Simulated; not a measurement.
Results of a calculation; reference values are marked as such.
Neutral rubidium, configuration [Ar] 3d10 4s2 4p5.75 5s1.25 (fractional occupations, a model configuration). Code: a radial shooting solver on a logarithmic mesh with Libxc functionals. Model: scalar-relativistic Kohn-Sham, r2SCAN, spin-polarised, spherical densities, finite nucleus; open shells are filled with parallel spins first (spin-orbit coupling, left out, can overturn this in heavy ions); meta-GGA in the generalised Kohn-Sham scheme; Fermi nuclear charge, rms radius 4.2036 fm.

Unscreened Slater integrals over Kohn-Sham orbitals (eV). They are taken over the spin-up orbitals.

| integral | value |
|---|---|
| F0(5s,5s) | 4.9094 |
| F0(5s,4p) | 6.2268 |
| G1(5s,4p) | 0.37030 |
| F0(5s,4s) | 6.2961 |
| G0(5s,4s) | 0.20415 |
| F0(4p,4p) | 14.426 |
| F2(4p,4p) | 7.5313 |
| F0(4p,4s) | 15.499 |
| G1(4p,4s) | 10.336 |
| F0(4s,4s) | 16.873 |

Derived for the open shells (J is the average intra-shell exchange parameter used in DFT+U). 4p: J = F2/5 = 1.506 eV.

Run time: the calculation behind this took 0.74 s of wall time on one thread (processor not recorded).
